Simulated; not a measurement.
Program: an electronic-structure code. Geometries: PBE0-D4/def2-TZVP. ΔE: electronic, gas phase. CBS: MP2 limit from def2 TZ/QZ plus the TZ coupled-cluster correction, frozen cores. Functionals use def2-TZVPP. B3LYP here is the variant with VWN-RPA as its local correlation; programs differ in this. Each species was taken in one conformer, which may not be the lowest.

Consider the redistribution: `FBC[SiH3]` + `C=N[SiH](N)Cl` → `N[SiH](Cl)BF` + `C=NC[SiH3]`.

```
             level  ΔE (kcal/mol)  difference from CCSD(T)/CBS
            PBE-D4           35.9                         -4.5
          B3LYP-D4           38.8                         -1.6
        r2SCANh-D4           40.8                          0.4
            B2PLYP           40.0                         -0.4
               PBE           35.6                         -4.8
RPA@PBE/def2-TZVPP           37.8                         -2.6
    MP2/def2-TZVPP           42.3                          1.9
     HF/def2-QZVPP           42.3                          1.9
SCS-MP2/def2-QZVPP           41.3                          0.9
     MP2/CBS(def2)           42.9                          2.5
       CCSD(T)/CBS           40.4                            0
```

(1) What do rigid-rotor, harmonic-oscillator terms from PBE0-D4/def2-TZVP frequencies (298.15 K, 1 bar) make of the CCSD(T)/CBS value? (An estimate is asked.)

Largest T1 diagnostic among the species: 0.012.

Answers

(1) Computed: ΔZPE = +0.4 kcal/mol, ΔH = +40.6 kcal/mol, ΔS = -3 J/(mol·K), ΔG = +40.8 kcal/mol.

From BLYP to BHLYP (50 % exact exchange), in def2-TZVPP and without D4, ΔE moves by +4.6 kcal/mol. At CCSD(T), def2-SVP lies −4.0 kcal/mol from the extrapolated value and def2-TZVPP −0.6 kcal/mol. Leaving LDA and LC-ωPBE aside and taking each functional with its dispersion term where it has one, the values, not all of them listed here, spread over 6.0 kcal/mol, from revPBE-D4 to B97M-V. LDA lies +1.6 kcal/mol from PBE without D4.

CCSD(T)/CBS has its own doubt, a few kJ/mol and more with outer-core shells, so smaller differences from it don't rank the levels.

Wall-clock times of runs on species here (9 to 11 atoms): revPBE-D4/def2-TZVPP single point (4 runs), 1.9 to 6 s each; LC-wPBE/def2-TZVPP single point (4 runs), 2.3 to 7 s each; CCSD(T)/def2-SVP single point (4 runs), 3.9 to 11 s each; B97M-V/def2-TZVPP single point (4 runs), 8 to 20 s each; PBE0-D4/def2-TZVP relaxation (4 runs), 38 s to 1.9 min each; CCSD(T)/def2-TZVPP single point (4 runs), 1.9 to 7.4 min each. They ran on 2 to 4 threads of various AMD EPYC and Arm Neoverse processors. The hosts were shared with other jobs. The program was a development build.
